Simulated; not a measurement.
Exchange energies: the exact (Fock) value of the Kohn-Sham orbitals and density-functional approximations, as 100 (|E| - |E exact|)/|E exact|, negative where the magnitude is too small. Species: Li+ [He]; Li [He] 2s1; Mg [Ne] 3s2; Be [He] 2s2. All-electron calculation, non-relativistic Kohn-Sham, exchange-only LDA, spin-polarised, spherical densities, point nucleus. Program: a radial shooting solver on a logarithmic mesh with Libxc functionals. Every spin shell is full or empty, so the densities are truly spherical. Functionals are evaluated on that one density, not self-consistently.

exact (hartree): Li+ -1.61473; Li -1.74060; Mg -15.8836; Be -2.62267
LDA: Li+ -13.89; Li -13.51; Mg -8.49; Be -13.15
PBE: Li+ -1.35; Li -1.09; Mg -0.33; Be -0.95
PBEsol: Li+ -5.77; Li -5.52; Mg -3.55; Be -5.36
RPBE: Li+ +0.36; Li +0.61; Mg +0.35; Be +0.70
OPTX: Li+ -0.08; Li +0.07; Mg +0.10; Be +0.04
AM05: Li+ -10.66; Li -10.46; Mg -7.30; Be -10.32
SOGGA: Li+ -5.99; Li -5.70; Mg -3.60; Be -5.51
APBE: Li+ +0.25; Li +0.51; Mg +0.90; Be +0.64
TPSS: Li+ +0.36; Li +0.47; Mg +0.49; Be +0.50
revTPSS: Li+ +0.31; Li +0.35; Mg -0.14; Be +0.31
SCAN: Li+ +0.38; Li +0.17; Mg +0.37; Be -0.17
Tao-Mo: Li+ +0.51; Li +0.64; Mg +0.21; Be +0.66
TASK: Li+ +0.38; Li -0.70; Mg -2.90; Be -2.07

Run times: 4 timed runs behind this needed 0.05 to 0.11 s of wall time each, on one thread (processor not recorded).
